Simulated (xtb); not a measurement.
xtb input (GFN2-xTB):

```bash
xtb mol.xyz --gfn 2 --sp --chrg 1 --uhf 0
```
mol.xyz:
```
7

Si     1.19539252    -0.12168310     0.01645495
Si    -1.16229105     0.12120571    -0.02749547
H      2.12967456     0.96629337     0.36680398
H      1.89726773    -1.39723520    -0.22779539
H     -1.45318068    -0.20595896     1.38667991
H     -1.39983874     1.52947855    -0.38173963
H     -1.63734345    -0.88589432    -0.98938161
```

Output:

```
-----------------------------------------------------------
     |                   =====================                   |
     |                           x T B                           |
     |                   =====================                   |
     |                         S. Grimme                         |
     |          Mulliken Center for Theoretical Chemistry        |
     |                    University of Bonn                     |
      -----------------------------------------------------------

   xtb is free software: you can redistribute it and/or modify it under
   the terms of the GNU Lesser General Public License as published by
   the Free Software Foundation, either version 3 of the License, or
   (at your option) any later version.

   xtb is distributed in the hope that it will be useful,
   but WITHOUT ANY WARRANTY; without even the implied warranty of
   MERCHANTABILITY or FITNESS FOR A PARTICULAR PURPOSE.  See the
   GNU Lesser General Public License for more details.

   Cite this work as:
   * C. Bannwarth, E. Caldeweyher, S. Ehlert, A. Hansen, P. Pracht,
     J. Seibert, S. Spicher, S. Grimme, WIREs Comput. Mol. Sci., 2020, 11,
     e01493. DOI: 10.1002/wcms.1493

   for GFN2-xTB:
   * C. Bannwarth, S. Ehlert and S. Grimme., J. Chem. Theory Comput., 2019,
     15, 1652-1671. DOI: 10.1021/acs.jctc.8b01176
   for GFN1-xTB:
   * S. Grimme, C. Bannwarth, P. Shushkov, J. Chem. Theory Comput., 2017,
     13, 1989-2009. DOI: 10.1021/acs.jctc.7b00118
   for GFN0-xTB:
   * P. Pracht, E. Caldeweyher, S. Ehlert, S. Grimme, ChemRxiv, 2019, preprint.
     DOI: 10.26434/chemrxiv.8326202.v1
   for GFN-FF:
   * S. Spicher and S. Grimme, Angew. Chem. Int. Ed., 2020, 59, 15665-15673.
     DOI: 10.1002/anie.202004239

   for ALPB and GBSA implicit solvation:
   * S. Ehlert, M. Stahn, S. Spicher, S. Grimme, J. Chem. Theory Comput.,
     2021, 17, 4250-4261. DOI: 10.1021/acs.jctc.1c00471

   for ddCOSMO and CPCM-X implicit solvation:
   * M. Stahn, S. Ehlert, S. Grimme, J. Phys. Chem. A,
     2023, XX, XXXX-XXXX. DOI: 10.1021/acs.jpca.3c04382

   for DFT-D4:
   * E. Caldeweyher, C. Bannwarth and S. Grimme, J. Chem. Phys., 2017,
     147, 034112. DOI: 10.1063/1.4993215
   * E. Caldeweyher, S. Ehlert, A. Hansen, H. Neugebauer, S. Spicher,
     C. Bannwarth and S. Grimme, J. Chem. Phys., 2019, 150, 154122.
     DOI: 10.1063/1.5090222
   * E. Caldeweyher, J.-M. Mewes, S. Ehlert and S. Grimme, Phys. Chem. Chem. Phys.
     2020, 22, 8499-8512. DOI: 10.1039/D0CP00502A

   for sTDA-xTB:
   * S. Grimme and C. Bannwarth, J. Chem. Phys., 2016, 145, 054103.
     DOI: 10.1063/1.4959605

   in the mass-spec context:
   * V. Asgeirsson, C. Bauer and S. Grimme, Chem. Sci., 2017, 8, 4879.
[...]
             Fermi-level           -0.5393445 Eh          -14.6763 eV

 SCC (total)                   0 d,  0 h,  0 min,  0.004 sec
 SCC setup                      ...        0 min,  0.000 sec (  2.069%)
 Dispersion                     ...        0 min,  0.000 sec (  0.654%)
 classical contributions        ...        0 min,  0.000 sec (  0.385%)
 integral evaluation            ...        0 min,  0.001 sec ( 14.266%)
 iterations                     ...        0 min,  0.002 sec ( 59.333%)
 molecular gradient             ...        0 min,  0.001 sec ( 21.235%)
 printout                       ...        0 min,  0.000 sec (  1.808%)

         :::::::::::::::::::::::::::::::::::::::::::::::::::::
         ::                     SUMMARY                     ::
         :::::::::::::::::::::::::::::::::::::::::::::::::::::
         :: total energy              -5.555392642886 Eh    ::
         :: gradient norm              0.012828162967 Eh/a0 ::
         :: HOMO-LUMO gap              2.598354663874 eV    ::
         ::.................................................::
         :: SCC energy                -5.601956836246 Eh    ::
         :: -> isotropic ES            0.117773736040 Eh    ::
         :: -> anisotropic ES         -0.012821208972 Eh    ::
         :: -> anisotropic XC         -0.009060217722 Eh    ::
         :: -> dispersion             -0.002661827316 Eh    ::
         :: repulsion energy           0.046564193361 Eh    ::
         :: add. restraining           0.000000000000 Eh    ::
         :: total charge               1.000000000000 e     ::
         :::::::::::::::::::::::::::::::::::::::::::::::::::::

           -------------------------------------------------
          |                Property Printout                |
           -------------------------------------------------

    * Orbital Energies and Occupations

         #    Occupation            Energy/Eh            Energy/eV
      -------------------------------------------------------------
         1        2.0000           -0.9717264             -26.4420
         2        2.0000           -0.8525351             -23.1987
         3        2.0000           -0.6419687             -17.4689
         4        2.0000           -0.6133420             -16.6899
         5        2.0000           -0.6123655             -16.6633
         6        2.0000           -0.5870884             -15.9755 (HOMO)
         7                         -0.4916006             -13.3771 (LUMO)
         8                         -0.4289089             -11.6712
         9                         -0.4078818             -11.0990
        10                         -0.3904953             -10.6259
        11                         -0.3781733             -10.2906
        12                         -0.3554355              -9.6719
        13                         -0.3328799              -9.0581
        14                         -0.3167319              -8.6187
Note: The following floating-point exceptions are signalling: IEEE_UNDERFLOW_FLAG IEEE_DENORMAL
normal termination of xtb
        15                         -0.3091640              -8.4128
        16                         -0.2539770              -6.9111
        17                         -0.2190170              -5.9598
       ...                                ...                  ...
        23                          0.6233436              16.9620
      -------------------------------------------------------------
                  HL-Gap            0.0954878 Eh            2.5984 eV
             Fermi-level           -0.5393445 Eh          -14.6763 eV

     #   Z          covCN         q      C6AA      α(0)
     1  14 Si       2.749     0.503   174.540    29.012
     2  14 Si       3.666     0.433    99.067    19.075
     3   1 H        0.915     0.048     2.352     2.399
     4   1 H        0.915     0.048     2.352     2.399
     5   1 H        0.913    -0.024     3.506     2.929
     6   1 H        0.916    -0.004     3.122     2.763
     7   1 H        0.916    -0.004     3.122     2.763

 Mol. C6AA /au·bohr⁶  :        986.762964
 Mol. C8AA /au·bohr⁸  :      50318.025541
 Mol. α(0) /au        :         61.341519

Wiberg/Mayer (AO) data.
largest (>0.10) Wiberg bond orders for each atom

 ---------------------------------------------------------------------------
     #   Z sym  total        # sym  WBO       # sym  WBO       # sym  WBO
 ---------------------------------------------------------------------------
     1  14 Si   2.877 --     4 H    0.912     3 H    0.912     2 Si   0.872
     2  14 Si   3.566 --     5 H    0.875     1 Si   0.872     7 H    0.865
                             6 H    0.865
     3   1 H    0.998 --     1 Si   0.912
     4   1 H    0.998 --     1 Si   0.912
     5   1 H    0.999 --     2 Si   0.875
     6   1 H    1.000 --     2 Si   0.865
     7   1 H    1.000 --     2 Si   0.865
 ---------------------------------------------------------------------------

Topologies differ in total number of bonds
Writing topology from bond orders to xtbtopo.mol

molecular dipole:
                 x           y           z       tot (Debye)
 q only:        0.633      -0.050      -0.047
   full:        0.596      -0.043      -0.063       1.528
molecular quadrupole (traceless):
                xx          xy          yy          xz          yz          zz
 q only:        5.622      -0.894      -2.331       0.431       0.189      -3.291
  q+dip:        6.068      -0.968      -1.595       0.880       0.655      -4.474
   full:        4.700      -0.825      -2.831       0.275      -0.309      -1.868

           -------------------------------------------------
          | TOTAL ENERGY               -5.555392642886 Eh   |
          | GRADIENT NORM               0.012828162967 Eh/α |
          | HOMO-LUMO GAP               2.598354663874 eV   |
           -------------------------------------------------

------------------------------------------------------------------------
------------------------------------------------------------------------
 total:
 SCF:
```
